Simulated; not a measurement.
Problem. The mean radii <r> (bohr) of the occupied orbitals of an atom or ion are listed with their occupations. Calculated with a radial shooting solver on a logarithmic mesh with Libxc functionals: scalar-relativistic Kohn-Sham, PBE, spin-polarised, spherical densities, finite nucleus; Fermi nuclear charge, rms radius of each element as measured or else 0.836 A^(1/3) + 0.57 fm.

orbital  occ.      <r>
1s up       1  0.01260
1s down     1  0.01260
2s up       1  0.05251
2s down     1  0.05250
2p up       3  0.04955
2p down     3  0.04954
3s up       1   0.1298
3s down     1   0.1299
3p up       3   0.1328
3p down     3   0.1328
3d up       1   0.1190

Name the element and its charge. Open shells, if any, are filled with parallel spins first.

Solution. Z = 97, berkelium, charge +78: Bk78+ in [Ar] 3d1. The 1s radius gives Z: for a bare nucleus <r> = (2 gamma + 1)/(2Z) with gamma = sqrt(1 - (Z/c)^2), 0.01244 bohr for Z = 97, and screening makes it slightly larger (0.01260 here). The occupations add up to 19, and the charge is Z minus that.

Timing: the calculation behind this took 0.12 s on one thread (processor not recorded).
